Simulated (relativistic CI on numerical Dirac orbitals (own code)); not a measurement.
Calculated at this level of theory: Dirac-Coulomb-Breit CI, orbitals from a KLI potential per configuration, model QED, unscaled Slater integrals (own radial code, finite nucleus).

CI space (outside the closed core [Ar] 3d10): 4s2 4p6 4d7, 4s2 4p6 4d6 4f, 4s2 4p5 4d8, 4s2 4p5 4d7 4f, 4s 4p6 4d8, 4s 4p6 4d7 4f, 4s2 4p6 4d6 5s, 4s2 4p6 4d5 4f 5s, 4s2 4p6 4d6 5p, 4s2 4p5 4d7 5s, 4s2 4p6 4d6 5f, 4s2 4p6 4d5 5s 5p, 4p6 4d8 4f, 4s2 4p6 4d6 6s, 4s 4p6 4d7 5s, 4p6 4d9, 4p5 4d10, 4p5 4d9 4f, 4s2 4p6 4d5 5s2, 4s2 4p6 4d4 4f 5s2, 4s2 4p5 4d5 4f 5s2, 4s 4p6 4d5 4f 5s2, 4p6 4d8 5s, 4p5 4d9 5s, 4p5 4d8 4f 5s, 4p6 4d7 5s2, 4p6 4d6 4f 5s2, 4p5 4d8 5s2, 4p5 4d7 4f 5s2. Double excitations out of closed p, d and f shells are left out; levels of such configurations are missing from the list, as are those of other unlisted configurations, and high levels can miss mixing partners.

At this charge energies of transitions that change n are usually good to better than 1 %, and those within a shell (Δn = 0) to a few per cent.

Outline of the computed level scheme of Mt LXVII. Lowest level of each configuration: 4s2 4p6 4d7 4F_9/2 at 0.000 eV; 4s2 4p6 4d6 4f 4G°_9/2 at 359.716 eV.

Some strong electric-dipole decays among the lowest 45 levels: 4s2 4p6 4d6 4f 4G°_11/2 → 4s2 4p6 4d7 4F_9/2 (1.1e+12 s⁻¹); 4s2 4p6 4d6 4f 2D°_3/2 → 4s2 4p6 4d7 2P_3/2 (6.0e+11 s⁻¹); 4s2 4p6 4d6 4f 2F°_5/2 → 4s2 4p6 4d7 2D_5/2 (4.2e+11 s⁻¹); 4s2 4p6 4d6 4f 2F°_7/2 → 4s2 4p6 4d7 2D_5/2 (3.9e+11 s⁻¹); 4s2 4p6 4d6 4f 2D°_5/2 → 4s2 4p6 4d7 2P_3/2 (2.8e+11 s⁻¹); 4s2 4p6 4d6 4f 4F°_9/2 → 4s2 4p6 4d7 4F_9/2 (2.4e+11 s⁻¹); 4s2 4p6 4d6 4f 2F°_7/2 → 4s2 4p6 4d7 2D_5/2 (2.4e+11 s⁻¹); 4s2 4p6 4d6 4f 2D°_3/2 → 4s2 4p6 4d7 2D_5/2 (2.2e+11 s⁻¹).

LS names give the leading component of a level, which can be under half, so a name can repeat, a term be missing and a line seem to break the LS rules.

The run behind this needed 13 s on one thread of Arm Neoverse V1. The host was shared with other jobs.
